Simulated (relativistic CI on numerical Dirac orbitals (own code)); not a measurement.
# Po71+: q coefficients

Calculated at this level of theory: Dirac-Coulomb-Breit CI, separate exchange-only KLI orbitals for each configuration, derivatives by finite differences, unscaled Slater integrals, QED left out (own radial code, finite nucleus).

Configuration list (outside the closed core [Ne]): 3s²3p, 3s²3d, 3s3p², 3p³, 3s3p3d, 3p3d², 3s3d², 3p²3d. Levels of other configurations are missing.

With x = (α/α₀)² − 1 an excitation energy changes as ω = ω₀ + qx; K = 2q/ω₀ is the relative enhancement. Terms are leading LS components, so labels can repeat.

Lowest level 3s²3p ²P°1/2.

| Level | ω₀ (cm⁻¹) | q (cm⁻¹) |
| --- | --- | --- |
| 3s3p² ⁴P1/2 | 1733203 | 576900 |
| 3s²3p ²P°3/2 | 5410927 | 7.093e+06 |
| 3s3p² ⁴P3/2 | 6839952 | 7.607e+06 |
| 3s3p² ²D5/2 | 7019548 | 7.627e+06 |
| 3s3p² ²D3/2 | 7191424 | 7.519e+06 |
| 3s3p² ²P1/2 | 7316390 | 7.653e+06 |
| 3s²3d ²D3/2 | 7680133 | 7.4e+06 |
| 3s²3d ²D5/2 | 8746616 | 8.485e+06 |
| 3s3p3d ⁴F°3/2 | 8820952 | 7.809e+06 |
| 3p³ ²P°3/2 | 8972102 | 8.033e+06 |
| 3s3p3d ⁴F°5/2 | 9024585 | 7.761e+06 |
| 3s3p3d ⁴D°1/2 | 9289240 | 7.825e+06 |
| 3s3p3d ⁴D°3/2 | 9386092 | 7.952e+06 |

At this charge energies of transitions that change n are usually good to better than 1 %, and those within a shell (Δn = 0) to a few per cent.

Which transition from the lowest level has the largest |K|?

3s²3p ²P°3/2 at 5410927 cm⁻¹, K = 2.62.
